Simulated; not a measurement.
**Nudged elastic band run: AlFH$_{8}$N$_{2}$**

input.yaml

```yaml
crystal:
  periodic: [false, false, false]
  atoms:
    - { symbol: Al, position_ang: [-1.647363, 0.177206, -0.797739] }
    - { symbol: F, position_ang: [-0.233816, 0.331454, -1.775676] }
    - { symbol: H, position_ang: [-2.483751, -1.160056, -1.065675] }
    - { symbol: H, position_ang: [-2.341393, 1.570965, -0.428793] }
    - { symbol: H, position_ang: [0.398195, -0.175353, 0.709453] }
    - { symbol: "N", position_ang: [-0.616318, -0.276339, 0.945753] }
    - { symbol: H, position_ang: [1.532413, 0.229935, -0.93018] }
    - { symbol: "N", position_ang: [2.317738, 0.139275, -0.268969] }
    - { symbol: H, position_ang: [-0.76437, -1.240979, 1.277823] }
    - { symbol: H, position_ang: [-0.816974, 0.354047, 1.736293] }
    - { symbol: H, position_ang: [2.375271, -0.801068, 0.13169] }
    - { symbol: H, position_ang: [2.280467, 0.850913, 0.466018] }
basis:
  gaussian: { orbitals: def2-SVP }
hamiltonian:
  xc: blyp
  dispersion: d4
neb:
  order_check: false
  images: 8
  f_tol: 0.05
  max_iterations: 60
  climbing: false
  final_atoms:
    - { symbol: Al, position_ang: [-1.60674331, 0.17138271, -0.7838426] }
    - { symbol: F, position_ang: [-0.19649172, 0.40707924, -1.76388584] }
    - { symbol: H, position_ang: [-2.38906399, -1.18561704, -1.12678719] }
    - { symbol: H, position_ang: [-2.37997553, 1.5378653, -0.45787727] }
    - { symbol: H, position_ang: [0.38883695, -0.19960062, 0.82512196] }
    - { symbol: "N", position_ang: [-0.66942987, -0.26716283, 0.9869177] }
    - { symbol: H, position_ang: [1.48564737, 0.23221272, -0.86793063] }
    - { symbol: "N", position_ang: [1.97430516, 0.03500623, 0.02652727] }
    - { symbol: H, position_ang: [-0.87573591, -1.21669839, 1.33029993] }
    - { symbol: H, position_ang: [-0.91502634, 0.38373359, 1.74725822] }
    - { symbol: H, position_ang: [2.61724835, -0.75009681, -0.1478206] }
    - { symbol: H, position_ang: [2.56652784, 0.8518959, 0.23201705] }
  initial_path:
    images:
      - { positions_ang: [[-1.647363, 0.177206, -0.797739], [-0.233816, 0.331454, -1.775676], [-2.483751, -1.160056, -1.065675], [-2.341393, 1.570965, -0.428793], [0.398195, -0.175353, 0.709453], [-0.616318, -0.276339, 0.945753], [1.532413, 0.229935, -0.93018], [2.317738, 0.139275, -0.268969], [-0.76437, -1.240979, 1.277823], [-0.816974, 0.354047, 1.736293], [2.375271, -0.801068, 0.13169], [2.280467, 0.850913, 0.466018]] }
      - { positions_ang: [[-1.66216439, 0.17781027, -0.78444993], [-0.15459176, 0.33017923, -1.77345019], [-2.4903205, -1.12856321, -1.11276428], [-2.34144565, 1.57412929, -0.49332524], [0.46753929, -0.17268638, 0.71872195], [-0.60652064, -0.28653223, 0.98429737], [1.43213061, 0.22970063, -0.95343588], [2.20995476, 0.11953831, -0.19776847], [-0.74285265, -1.25132918, 1.30852255], [-0.79836951, 0.33463434, 1.77892294], [2.39421565, -0.78582914, 0.09541072], [2.29252381, 0.85894807, 0.42931647]] }
      - { positions_ang: [[-1.67696577, 0.17841454, -0.77116087], [-0.07536752, 0.32890445, -1.77122439], [-2.49689001, -1.09707042, -1.15985356], [-2.3414983, 1.57729357, -0.55785748], [0.53688357, -0.17001975, 0.7279909], [-0.59672328, -0.29672545, 1.02284174], [1.33184821, 0.22946626, -0.97669176], [2.10217151, 0.09980163, -0.12656795], [-0.72133531, -1.26167936, 1.3392221], [-0.77976502, 0.31522168, 1.82155288], [2.4131603, -0.77059027, 0.05913145], [2.30458062, 0.86698313, 0.39261493]] }
      - { positions_ang: [[-1.69176716, 0.17901881, -0.7578718], [0.00385672, 0.32762968, -1.76899858], [-2.50345951, -1.06557763, -1.20694284], [-2.34155095, 1.58045786, -0.62238971], [0.60622786, -0.16735313, 0.73725985], [-0.58692592, -0.30691868, 1.06138611], [1.23156582, 0.22923188, -0.99994764], [1.99438827, 0.08006494, -0.05536742], [-0.69981796, -1.27202954, 1.36992165], [-0.76116054, 0.29580902, 1.86418282], [2.43210494, -0.75535141, 0.02285217], [2.31663742, 0.8750182, 0.3559134]] }
      - { positions_ang: [[-1.70656854, 0.17962308, -0.74458274], [0.08308096, 0.3263549, -1.76677278], [-2.51002901, -1.03408484, -1.25403212], [-2.3416036, 1.58362215, -0.68692195], [0.67557215, -0.1646865, 0.74652881], [-0.57712856, -0.31711191, 1.09993047], [1.13128342, 0.22899751, -1.02320353], [1.88660503, 0.06032825, 0.0158331], [-0.67830062, -1.28237972, 1.4006212], [-0.74255605, 0.27639636, 1.90681276], [2.45104959, -0.74011255, -0.01342711], [2.32869423, 0.88305327, 0.31921187]] }
      - { positions_ang: [[-1.70205524, 0.17897605, -0.74303869], [0.08722811, 0.33475771, -1.76546276], [-2.49950824, -1.03692495, -1.26082237], [-2.34589055, 1.5799444, -0.69015354], [0.67453237, -0.16738068, 0.75938091], [-0.58302988, -0.31609233, 1.10450433], [1.12608724, 0.22925059, -1.01628693], [1.84844582, 0.04874283, 0.04866602], [-0.69067461, -1.27968188, 1.40645197], [-0.75345075, 0.27969487, 1.90803112], [2.47793596, -0.73444908, -0.04448384], [2.36047877, 0.88316248, 0.29321176]] }
      - { positions_ang: [[-1.67822726, 0.17707772, -0.75323967], [0.01629815, 0.35283809, -1.76506853], [-2.47189717, -1.07409798, -1.22731357], [-2.35441179, 1.56942462, -0.63208447], [0.60310851, -0.17543567, 0.77581617], [-0.60462988, -0.30385996, 1.07510767], [1.21597728, 0.22999112, -0.97919785], [1.87991066, 0.04530868, 0.04313134], [-0.73693993, -1.26393601, 1.38741396], [-0.79384465, 0.30570455, 1.86783789], [2.51276406, -0.73836101, -0.07031803], [2.41199104, 0.87534584, 0.27791308]] }
      - { positions_ang: [[-1.65439928, 0.17517938, -0.76344065], [-0.05463181, 0.37091847, -1.7646743], [-2.44428611, -1.111271, -1.19380478], [-2.36293304, 1.55890485, -0.5740154], [0.53168466, -0.18349065, 0.79225143], [-0.62622988, -0.29162758, 1.04571101], [1.30586731, 0.23073166, -0.94210878], [1.91137549, 0.04187453, 0.03759665], [-0.78320526, -1.24819013, 1.36837595], [-0.83423855, 0.33171423, 1.82764467], [2.54759215, -0.74227294, -0.09615222], [2.4635033, 0.86752919, 0.2626144]] }
      - { positions_ang: [[-1.6305713, 0.17328105, -0.77364163], [-0.12556176, 0.38899885, -1.76428007], [-2.41667505, -1.14844402, -1.16029598], [-2.37145428, 1.54838507, -0.51594633], [0.46026081, -0.19154564, 0.8086867], [-0.64782987, -0.27939521, 1.01631435], [1.39575734, 0.23147219, -0.9050197], [1.94284033, 0.03844038, 0.03206196], [-0.82947058, -1.23244426, 1.34933794], [-0.87463245, 0.35772391, 1.78745144], [2.58242025, -0.74618488, -0.12198641], [2.51501557, 0.85971255, 0.24731572]] }
      - { positions_ang: [[-1.60674331, 0.17138271, -0.7838426], [-0.19649172, 0.40707924, -1.76388584], [-2.38906399, -1.18561704, -1.12678719], [-2.37997553, 1.5378653, -0.45787727], [0.38883695, -0.19960062, 0.82512196], [-0.66942987, -0.26716283, 0.9869177], [1.48564737, 0.23221272, -0.86793063], [1.97430516, 0.03500623, 0.02652727], [-0.87573591, -1.21669839, 1.33029993], [-0.91502634, 0.38373359, 1.74725822], [2.61724835, -0.75009681, -0.1478206], [2.56652784, 0.8518959, 0.23201705]] }
```

Launched with:

```bash
$ dft run input.yaml --threads 2 --pin off --max-ram 3072MiB --backend cpu --events-out ev --progress --plain --runs-dir out
```

Output, in part (warnings, iteration lines, the closing report on the highest movable image, with atoms numbered from 0):

```
NEB end point (image 0): max|allowed force component| = 2.399e-2 eV/Å (the criterion of neb.relax_end_points is 1.000e-2)
NEB end point (image 9): max|allowed force component| = 1.109e-2 eV/Å (the criterion of neb.relax_end_points is 1.000e-2)
NEB iter   1: max|band force component| = 6.997e0 eV/Å  barrier→ = 1.2932 eV  barrier← = 1.7140 eV  Δτ_max = 0.2000 Å  (267 SCF iters)
NEB iter   2: max|band force component| = 2.694e0 eV/Å  barrier→ = 0.4463 eV  barrier← = 0.8671 eV  Δτ_max = 0.2000 Å  (242 SCF iters)
NEB iter   3: max|band force component| = 2.991e0 eV/Å  barrier→ = 0.3035 eV  barrier← = 0.7243 eV  Δτ_max = 0.1001 Å  (252 SCF iters)
NEB iter   4: max|band force component| = 1.343e0 eV/Å  barrier→ = 0.0017 eV  barrier← = 0.4225 eV  Δτ_max = 0.1989 Å  (227 SCF iters)
NEB iter   5: max|band force component| = 3.932e0 eV/Å  barrier→ = 0.0000 eV  barrier← = 0.4208 eV  Δτ_max = 0.1002 Å  (238 SCF iters)
NEB iter   6: max|band force component| = 1.040e0 eV/Å  barrier→ = 0.0000 eV  barrier← = 0.4208 eV  Δτ_max = 0.2000 Å  (228 SCF iters)
NEB iter   7: max|band force component| = 6.912e-1 eV/Å  barrier→ = 0.0170 eV  barrier← = 0.4378 eV  Δτ_max = 0.1992 Å  (228 SCF iters)
NEB iter   8: max|band force component| = 2.172e0 eV/Å  barrier→ = 0.2560 eV  barrier← = 0.6767 eV  Δτ_max = 0.1002 Å  (236 SCF iters)
NEB iter   9: max|band force component| = 1.036e0 eV/Å  barrier→ = 0.0541 eV  barrier← = 0.4748 eV  Δτ_max = 0.1923 Å  (229 SCF iters)
NEB iter  10: max|band force component| = 1.000e0 eV/Å  barrier→ = 0.0750 eV  barrier← = 0.4958 eV  Δτ_max = 0.1002 Å  (226 SCF iters)
NEB iter  11: max|band force component| = 1.480e0 eV/Å  barrier→ = 0.2135 eV  barrier← = 0.6343 eV  Δτ_max = 0.0526 Å  (225 SCF iters)
NEB iter  12: max|band force component| = 4.228e-1 eV/Å  barrier→ = 0.0242 eV  barrier← = 0.4450 eV  Δτ_max = 0.1051 Å  (222 SCF iters)
NEB iter  13: max|band force component| = 5.287e-1 eV/Å  barrier→ = 0.0246 eV  barrier← = 0.4453 eV  Δτ_max = 0.0520 Å  (224 SCF iters)
NEB iter  14: max|band force component| = 2.599e-1 eV/Å  barrier→ = 0.0173 eV  barrier← = 0.4381 eV  Δτ_max = 0.0970 Å  (228 SCF iters)
NEB iter  15: max|band force component| = 3.705e-1 eV/Å  barrier→ = 0.0104 eV  barrier← = 0.4312 eV  Δτ_max = 0.0532 Å  (227 SCF iters)
NEB iter  16: max|band force component| = 2.115e-1 eV/Å  barrier→ = 0.0086 eV  barrier← = 0.4294 eV  Δτ_max = 0.0808 Å  (230 SCF iters)
NEB iter  17: max|band force component| = 1.098e-1 eV/Å  barrier→ = 0.0051 eV  barrier← = 0.4258 eV  Δτ_max = 0.0598 Å  (219 SCF iters)
NEB iter  18: max|band force component| = 8.117e-2 eV/Å  barrier→ = 0.0012 eV  barrier← = 0.4220 eV  Δτ_max = 0.0924 Å  (222 SCF iters)
NEB iter  19: max|band force component| = 1.614e-1 eV/Å  barrier→ = 0.0079 eV  barrier← = 0.4287 eV  Δτ_max = 0.0384 Å  (221 SCF iters)
NEB iter  20: max|band force component| = 9.211e-2 eV/Å  barrier→ = 0.0033 eV  barrier← = 0.4241 eV  Δτ_max = 0.0185 Å  (223 SCF iters)
NEB iter  21: max|band force component| = 7.484e-2 eV/Å  barrier→ = 0.0013 eV  barrier← = 0.4221 eV  Δτ_max = 0.0079 Å  (224 SCF iters)
NEB iter  22: max|band force component| = 5.370e-2 eV/Å  barrier→ = 0.0012 eV  barrier← = 0.4220 eV  Δτ_max = 0.0050 Å  (177 SCF iters)
NEB iter  23: max|band force component| = 2.053e-2 eV/Å  barrier→ = 0.0011 eV  barrier← = 0.4219 eV  Δτ_max = 0.0000 Å  (409 SCF iters)
Total energy: -12419.06689686 eV, -456.3922905137 hartree
Atom 0 at    -1.641711     0.181046    -0.795712 Å, force    -0.009089    -0.000216     0.003477 eV/Å
Atom 1 at    -0.233123     0.279446    -1.789782 Å, force     0.006807     0.000585    -0.001130 eV/Å
Atom 2 at    -2.524603    -1.129561    -1.046910 Å, force    -0.000418     0.000240    -0.000561 eV/Å
Atom 3 at    -2.287247     1.601037    -0.438223 Å, force    -0.001457    -0.000145     0.000202 eV/Å
Atom 4 at     0.405841    -0.176746     0.715829 Å, force    -0.003019     0.001133     0.001938 eV/Å
Atom 5 at    -0.611787    -0.291425     0.941114 Å, force     0.000530    -0.005732     0.002995 eV/Å
Atom 6 at     1.502710     0.214443    -0.922683 Å, force     0.001998     0.002180     0.006089 eV/Å
Atom 7 at     2.285900     0.153732    -0.257077 Å, force     0.038416     0.002490    -0.026470 eV/Å
Atom 8 at    -0.752852    -1.264516     1.250855 Å, force    -0.000824     0.001374     0.000967 eV/Å
Atom 9 at    -0.827246     0.319737     1.742695 Å, force     0.000742     0.001430    -0.000259 eV/Å
Atom 10 at     2.408171    -0.776699     0.147696 Å, force    -0.016434     0.005602     0.008781 eV/Å
Atom 11 at     2.276046     0.889506     0.452195 Å, force    -0.017253    -0.008940     0.003971 eV/Å
Dipole moment:     0.265529    -0.291722     1.145675 e Å
```

It converged. The top lies less than 8 meV above the higher end, about what the thresholds resolve: that end is a shoulder or a very shallow well. No image climbed, so the highest image needn't sit at the top of the path.

Final band:

```json
{"image": "0", "path coordinate (Å)": "0.00", "energy (eV)": "0.000"}
{"image": "1", "path coordinate (Å)": "0.14", "energy (eV)": "0.001"}
{"image": "2", "path coordinate (Å)": "0.28", "energy (eV)": "0.001"}
{"image": "3", "path coordinate (Å)": "0.41", "energy (eV)": "-0.081"}
{"image": "4", "path coordinate (Å)": "0.55", "energy (eV)": "-0.248"}
{"image": "5", "path coordinate (Å)": "0.69", "energy (eV)": "-0.372"}
{"image": "6", "path coordinate (Å)": "0.83", "energy (eV)": "-0.408"}
{"image": "7", "path coordinate (Å)": "0.97", "energy (eV)": "-0.420"}
{"image": "8", "path coordinate (Å)": "1.11", "energy (eV)": "-0.421"}
{"image": "9", "path coordinate (Å)": "1.25", "energy (eV)": "-0.421"}
```

Time of the run: 4 min on 2 threads of AMD EPYC 7B13 (Zen 3), with other jobs on the host, peak memory 0.16 GiB.
